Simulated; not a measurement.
Harmonic frequencies (cm⁻¹) at PBE0-D4/def2-TZVP from the program: 39, 70, 134, 179, 208, 269, 401, 508, 535, 573, 704, 746, 778, 826, 886, 913, 943, 2205, 2238, 2249, 3908.

Each molecule was computed in one conformer, which needn't be the lowest.

Question: Which molecule is it?
A. `O[SiH2][SiH](Cl)Cl`
B. `O[SiH2][Si](F)(Cl)Cl`
C. `[SiH3]O[SiH](Cl)Cl`
D. `Cl[SiH2]O[SiH2]Cl`

Answer: A.

Wall-clock times of runs on species here: PBE0-D4/def2-TZVP vibrational analysis (4 runs), 99 s to 3.4 min each. They ran on 4 threads of AMD EPYC 7R13 (where recorded). Some shared hosts; development build.
